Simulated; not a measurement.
Results at the PBE0-D4/def2-TZVP geometry: HOMO energy (PBE/def2-TZVPP) -5.71 eV; LUMO energy (ωB97M-V/def2-TZVPP) 1.84 eV; HOMO energy (B3LYP/def2-TZVPP) -6.75 eV.

Each molecule was computed in one conformer, which needn't be the lowest.

(1) Which molecule gave them?
A. `O=[CH][InH2]`
B. `N=C(S)N[SiH2]F`
C. `C=C1[SiH2][SiH2]S1`
D. `N[C@H]1N[Si@H](F)S1`

## Answers

(1) D. The others give `C=C1[SiH2][SiH2]S1`: -5.59, 1.09, -6.38; `O=[CH][InH2]`: -5.14, -0.49, -6.20; `N=C(S)N[SiH2]F`: -6.24, 1.40, -7.24.

B3LYP here is the variant with VWN-RPA as its local correlation; programs differ in this.

Wall-clock time of a run on species here: PBE0-D4/def2-TZVP vibrational analysis, 59 s. It ran on 2 threads of Arm Neoverse V1. Shared host; development build.
